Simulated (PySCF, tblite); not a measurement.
Isomers of C5H9FS3Si, one GFN2-xTB conformer each. Single-point energies are computed at PBE0/pcSseg-1 (PySCF, gas phase, no added dispersion term), electronic only.

```
                        SMILES  GFN2-xTB relative energy (kJ/mol)
         CS/C(=C\F)[SiH]1SCCS1                                0.0
CC(=S)[C@@H]1[SiH2]SCS[C@@H]1F                               21.2
```

Conformers: `[CH3:1][S:2]/[C:3](=[CH:4]\[F:5])[SiH:6]1[S:7][CH2:8][CH2:9][S:10]1` with C1–S2–C3–C4 -6°, S2–C3–Si6–S7 158°, C3–Si6–S7–C8 143°, Si6–S7–C8–C9 -49°, S7–C8–C9–S10 60°, C8–C9–S10–Si6 -35°; `[CH3:1][C:2](=[S:3])[C@@H:4]1[SiH2:5][S:6][CH2:7][S:8][C@@H:9]1[F:10]` with C1–C2–C4–Si5 92°, C2–C4–Si5–S6 176°, C4–Si5–S6–C7 47°, Si5–S6–C7–S8 -61°, S6–C7–S8–C9 71°.

What does PBE0/pcSseg-1 give for the same structures?

```csv
SMILES,PBE0/pcSseg-1 E (Eh),PBE0/pcSseg-1 (kJ/mol),GFN2-xTB (kJ/mol),point group
CS/C(=C\F)[SiH]1SCCS1,-1778.93256,0.0,0.0,C1
CC(=S)[C@@H]1[SiH2]SCS[C@@H]1F,-1778.90266,78.5,21.2,C1
```

Both levels put the same isomer lowest. As drawn, the lower has a C=C bond outside aromatic rings, which the higher lacks; the higher has a C=S bond, which the lower lacks.

Which frontier levels, dipoles and rotational constants go with these structures?

```csv
SMILES,"HOMO (eV, PBE0/pcSseg-1)",LUMO (eV),dipole (D),"A, B, C (MHz)"
CS/C(=C\F)[SiH]1SCCS1,-6.36,-0.62,1.24,"1322, 431.5, 379.7"
CC(=S)[C@@H]1[SiH2]SCS[C@@H]1F,-6.52,-2.28,2.30,"1171, 529.7, 443.1"
```

What happens when harmonic zero-point energies from GFN2-xTB frequencies are added?

| SMILES | ZPE (kJ/mol) | electronic (kJ/mol) | with ZPE (kJ/mol) |
| --- | --- | --- | --- |
| CS/C(=C\F)[SiH]1SCCS1 | 339.8 | 0.0 | 0.0 |
| CC(=S)[C@@H]1[SiH2]SCS[C@@H]1F | 334.8 | 78.5 | 73.5 |

The zero-point energies span 5.0 kJ/mol. The order is unchanged.

Wall-clock times with 19 atoms in the input: PBE0/pcSseg-1 NMR shielding in PySCF (2 runs), 71 s to 2.4 min each. They ran on one thread of Arm Neoverse N1 or Arm Neoverse V2. The times give a sense of scale. The hosts were shared, so the times are rough.
